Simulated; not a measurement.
Relaxation of [BF3(CH3)]− (start shape: trigonal monopyramidal, C at the apex). Method: PBE-D3(BJ)/def2-TZVPD, restricted.

Input:
```yaml
crystal:
  periodic: [false, false, false]
  atoms:
    - { symbol: B, position_ang: [0.0, 0.0, -0.9518] }
    - { symbol: C, position_ang: [0.0, 0.0, 0.6789] }
    - { symbol: H, position_ang: [-1.0275, 0.0, 1.0427] }
    - { symbol: H, position_ang: [0.5137, -0.8898, 1.0427] }
    - { symbol: H, position_ang: [0.5137, 0.8898, 1.0427] }
    - { symbol: F, position_ang: [1.437, 0.0, -0.9518] }
    - { symbol: F, position_ang: [-0.7185, 1.2445, -0.9518] }
    - { symbol: F, position_ang: [-0.7185, -1.2445, -0.9518] }
basis:
  gaussian: { orbitals: def2-TZVPD }
hamiltonian:
  xc: pbe
  dispersion: d3bj
total_charge: -1
magnetization:
  spin_polarized: false
relax:
  f_tol: 0.004
  max_steps: 150
  escape_saddle: false
```

Output:

```
[...]
integrals: 0.12 GiB planned
1083 factors; their error is unknown
mean field: 1.01 GiB planned
mean field evaluation 1: about -9903.3696 eV, gradient 5.6e1 eV
mean field evaluation 2: about -9860.1724 eV, gradient 1.1e2 eV
mean field evaluation 4: about -9910.1747 eV, gradient 1.1e1 eV
mean field evaluation 8: about -9910.4737 eV, gradient 2.9e-2 eV
mean field evaluation 16: about -9910.4584 eV, gradient 1.3e-4 eV
mean field -9910.45842424 eV, -364.2026295408 hartree, gradient 9.1e-6 eV, S^2 0.000000; 0 other end points of the search recorded, 0 dependent functions left out
the calculation of the forces begins
reference -9910.45847316 eV, -364.2026313386 hartree; 21, 21 occupied and 200, 200 virtual orbitals, 1083 factors
relax step   1: F+E_penalty+E_count = -9910.56886675 eV  Δ(F+E_penalty+E_count) = +0.000e0 eV  max|allowed force component| = 8.252e0 eV/Å  Δτ_max = 0.0000 Å  (32 SCF iters, accepted)
these checks for a lower state are left out or cut short: starts, cluster_reference, orbital_swaps, neighbouring_geometries, increment
integrals: 0.12 GiB planned
1083 factors; their error is unknown
mean field: 1.00 GiB planned
mean field -9912.84552074 eV, -364.2903537192 hartree, gradient 6.4e-6 eV, S^2 0.000000; 0 other end points of the search recorded, 0 dependent functions left out
the calculation of the forces begins
reference -9912.84557441 eV, -364.2903556917 hartree; 21, 21 occupied and 200, 200 virtual orbitals, 1083 factors
relax step   2: F+E_penalty+E_count = -9912.95387662 eV  Δ(F+E_penalty+E_count) = -2.385e0 eV  max|allowed force component| = 1.235e0 eV/Å  Δτ_max = 0.1969 Å  (37 SCF iters, accepted)
these checks for a lower state are left out or cut short: starts, cluster_reference, orbital_swaps, neighbouring_geometries, increment
integrals: 0.12 GiB planned
1083 factors; their error is unknown
mean field: 1.00 GiB planned
mean field evaluation 32: about -9913.4502 eV, gradient 3.4e-1 eV
mean field -9913.45033648 eV, -364.3125802877 hartree, gradient 6.8e-6 eV, S^2 0.000000; 0 other end points of the search recorded, 0 dependent functions left out
the calculation of the forces begins
reference -9913.45039035 eV, -364.3125822673 hartree; 21, 21 occupied and 200, 200 virtual orbitals, 1083 factors
relax step   3: F+E_penalty+E_count = -9913.55652430 eV  Δ(F+E_penalty+E_count) = -6.026e-1 eV  max|allowed force component| = 1.285e0 eV/Å  Δτ_max = 0.1583 Å  (37 SCF iters, accepted)
these checks for a lower state are left out or cut short: starts, cluster_reference, orbital_swaps, neighbouring_geometries, increment
integrals: 0.12 GiB planned
1083 factors; their error is unknown
mean field: 1.00 GiB planned
mean field -9913.51752155 eV, -364.3150492935 hartree, gradient 7.0e-6 eV, S^2 0.000000; 0 other end points of the search recorded, 0 dependent functions left out
the calculation of the forces begins
reference -9913.51757542 eV, -364.3150512731 hartree; 21, 21 occupied and 200, 200 virtual orbitals, 1083 factors
relax step   4: F+E_penalty+E_count = -9913.62285463 eV  Δ(F+E_penalty+E_count) = -6.633e-2 eV  max|allowed force component| = 5.715e-1 eV/Å  Δτ_max = 0.0466 Å  (34 SCF iters, accepted)
these checks for a lower state are left out or cut short: starts, cluster_reference, orbital_swaps, neighbouring_geometries, increment
integrals: 0.12 GiB planned
1083 factors; their error is unknown
mean field: 1.00 GiB planned
mean field -9913.52318712 eV, -364.3152574993 hartree, gradient 7.0e-6 eV, S^2 0.000000; 0 other end points of the search recorded, 0 dependent functions left out
the calculation of the forces begins
reference -9913.52324115 eV, -364.3152594849 hartree; 21, 21 occupied and 200, 200 virtual orbitals, 1083 factors
relax step   5: F+E_penalty+E_count = -9913.62846886 eV  Δ(F+E_penalty+E_count) = -5.614e-3 eV  max|allowed force component| = 1.161e-1 eV/Å  Δτ_max = 0.0200 Å  (34 SCF iters, accepted)
these checks for a lower state are left out or cut short: starts, cluster_reference, orbital_swaps, neighbouring_geometries, increment
integrals: 0.12 GiB planned
1083 factors; their error is unknown
mean field: 1.00 GiB planned
mean field -9913.52370460 eV, -364.3152765163 hartree, gradient 7.0e-6 eV, S^2 0.000000; 0 other end points of the search recorded, 0 dependent functions left out
the calculation of the forces begins
reference -9913.52375860 eV, -364.3152785007 hartree; 21, 21 occupied and 200, 200 virtual orbitals, 1083 factors
relax step   6: F+E_penalty+E_count = -9913.62888165 eV  Δ(F+E_penalty+E_count) = -4.128e-4 eV  max|allowed force component| = 4.212e-2 eV/Å  Δτ_max = 0.0042 Å  (34 SCF iters, accepted)
these checks for a lower state are left out or cut short: starts, cluster_reference, orbital_swaps, neighbouring_geometries, increment
integrals: 0.12 GiB planned
1083 factors; their error is unknown
mean field: 1.00 GiB planned
mean field evaluation 64: about -9913.5236 eV, gradient 3.4e-1 eV
mean field -9913.52372294 eV, -364.3152771904 hartree, gradient 7.0e-6 eV, S^2 0.000000; 0 other end points of the search recorded, 0 dependent functions left out
the calculation of the forces begins
reference -9913.52377694 eV, -364.3152791748 hartree; 21, 21 occupied and 200, 200 virtual orbitals, 1083 factors
relax step   7: F+E_penalty+E_count = -9913.62891183 eV  Δ(F+E_penalty+E_count) = -3.018e-5 eV  max|allowed force component| = 1.146e-2 eV/Å  Δτ_max = 0.0006 Å  (35 SCF iters, accepted)
these checks for a lower state are left out or cut short: starts, cluster_reference, orbital_swaps, neighbouring_geometries, increment
integrals: 0.12 GiB planned
1083 factors; their error is unknown
mean field: 1.00 GiB planned
mean field -9913.52372566 eV, -364.3152772901 hartree, gradient 7.0e-6 eV, S^2 0.000000; 0 other end points of the search recorded, 0 dependent functions left out
the calculation of the forces begins
reference -9913.52377966 eV, -364.3152792746 hartree; 21, 21 occupied and 200, 200 virtual orbitals, 1083 factors
relax step   8: F+E_penalty+E_count = -9913.62891413 eV  Δ(F+E_penalty+E_count) = -2.295e-6 eV  max|allowed force component| = 2.901e-4 eV/Å  Δτ_max = 0.0004 Å  (35 SCF iters, accepted)
integrals: 0.12 GiB planned
1083 factors; their error is unknown
mean field: 1.00 GiB planned
mean field evaluation 96: about -9913.5237 eV, gradient 6.3e-3 eV
mean field -9913.52372566 eV, -364.3152772901 hartree, gradient 7.0e-6 eV, S^2 0.000000; 1 other end points of the search recorded, 0 dependent functions left out
the calculation of the forces begins
reference -9913.52377966 eV, -364.3152792746 hartree; 21, 21 occupied and 200, 200 virtual orbitals, 1083 factors
Total energy: -9913.62896813 eV, -364.3191448797 hartree
Atom 0 at     0.000008    -0.000000    -0.773198 Å, force    -0.000012     0.000000    -0.000290 eV/Å
Atom 1 at    -0.000008     0.000000     0.858583 Å, force     0.000007     0.000000    -0.000125 eV/Å
Atom 2 at    -1.028341     0.000000     1.260740 Å, force    -0.000264     0.000000     0.000090 eV/Å
Atom 3 at     0.514129    -0.890547     1.260815 Å, force     0.000132    -0.000233     0.000106 eV/Å
Atom 4 at     0.514129     0.890547     1.260815 Å, force     0.000132     0.000233     0.000106 eV/Å
Atom 5 at     1.344410    -0.000000    -1.289336 Å, force     0.000210    -0.000000     0.000032 eV/Å
Atom 6 at    -0.672213     1.164302    -1.289310 Å, force    -0.000102     0.000181     0.000040 eV/Å
Atom 7 at    -0.672213    -1.164302    -1.289310 Å, force    -0.000102    -0.000181     0.000040 eV/Å
Dipole moment:     0.000013    -0.000000     0.251230 e Å
```

Vibrations at the relaxed geometry, end of the output:

```
Total energy: -9913.62896811 eV, -364.3191448788 hartree
Atom 0 at     0.000008     0.000000    -0.773198 Å, force    -0.000002     0.000000    -0.000289 eV/Å
Atom 1 at    -0.000008     0.000000     0.858584 Å, force     0.000011    -0.000000    -0.000127 eV/Å
Atom 2 at    -1.028341     0.000000     1.260740 Å, force    -0.000264    -0.000000     0.000090 eV/Å
Atom 3 at     0.514129    -0.890547     1.260816 Å, force     0.000134    -0.000234     0.000107 eV/Å
Atom 4 at     0.514129     0.890547     1.260816 Å, force     0.000134     0.000234     0.000107 eV/Å
Atom 5 at     1.344410     0.000000    -1.289336 Å, force     0.000205    -0.000000     0.000045 eV/Å
Atom 6 at    -0.672213     1.164303    -1.289310 Å, force    -0.000109     0.000181     0.000033 eV/Å
Atom 7 at    -0.672213    -1.164303    -1.289310 Å, force    -0.000109    -0.000181     0.000033 eV/Å
Dipole moment:     0.000013    -0.000000     0.251230 e Å
Vibrations: 169.76 273.24 273.35 416.88 416.92 477.30 674.41 763.99 764.19 1009.32 1009.35 1017.79 1233.67 1414.57 1414.63 2927.09 2994.48 2994.48 cm⁻¹, zero-point energy 1.255055 eV
```

Outcome: the intended bonds are there, in a shape that is tetrahedral; minimum. Bonds are judged by distance (1.2 times the sum of covalent radii, 1.32 for bridging hydrogen, 1.5 where pieces are held stiffly; atoms across a flat four-ring of two O, N, S or halogen bridges, and doubly bridged s-block atoms, are not joined).
